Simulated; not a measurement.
C$_{3}$H$_{5}$ClOSi (`C=C1C[Si]1(O)Cl`) at its PBE0-D4/def2-TZVP geometry, where that method's forces vanish. Charge 0, multiplicity 1.

```
atom    x (Å)    y (Å)    z (Å)
  C1  -1.3065  -1.4177   0.5474
  C2  -0.4126  -0.5353   0.1436
  C3   0.0726  -0.0554  -1.2534
 Si4   0.8573   0.7292   0.1925
  O5   0.5712   2.2986   0.5140
 Cl6   2.7523   0.2203   0.7635
  H7  -1.8937  -2.0036  -0.1570
  H8  -1.4897  -1.5932   1.6028
  H9   0.6073  -0.7946  -1.8488
 H10  -0.6647   0.4917  -1.8410
 H11   0.9065   2.6600   1.3365
```

Question: For each bond, give half the difference of the two atoms' forces along it (eV/Å; positive pushes the atoms apart) under PBE-D4, r2SCAN-D4, B3LYP-D4, ωB97M-V in def2-TZVPP. (Estimate.)

Answer: Computed: 
```
   bond  length (Å)  PBE-D4  r2SCAN-D4  B3LYP-D4  ωB97M-V
  C1–C2       1.319    0.29       0.15      0.00    -0.07
  C1–H7       1.088    0.03      -0.06     -0.06    -0.07
  C1–H8       1.085    0.02      -0.05     -0.06    -0.05
  C2–C3       1.555   -0.01       0.11      0.21     0.26
 C2–Si4       1.793   -0.14      -0.10     -0.04     0.02
 C3–Si4       1.823    0.06       0.01      0.04     0.03
  C3–H9       1.089    0.09      -0.03     -0.11    -0.11
 C3–H10       1.090    0.07      -0.04     -0.11    -0.11
 Si4–O5       1.627    0.30       0.06      0.10     0.08
Si4–Cl6       2.044    0.08       0.06      0.17     0.03
 O5–H11       0.959    0.32       0.01     -0.02    -0.06
```

B3LYP here is the variant with VWN-RPA as its local correlation; programs differ in this.

Wall times of runs on this molecule (11 atoms): PBE-D4/def2-TZVPP single point, 3.3 s; PBE0-D4/def2-TZVPP single point, 4.1 s; r2SCAN-D4/def2-TZVPP single point, 6.5 s; B3LYP-D4/def2-TZVPP single point, 7 s; wB97M-V/def2-TZVPP single point, 16 s; PBE0-D4/def2-TZVP relaxation, 90 s. They ran on 4 threads of Arm Neoverse V1. The hosts were shared, and the program was a development build.
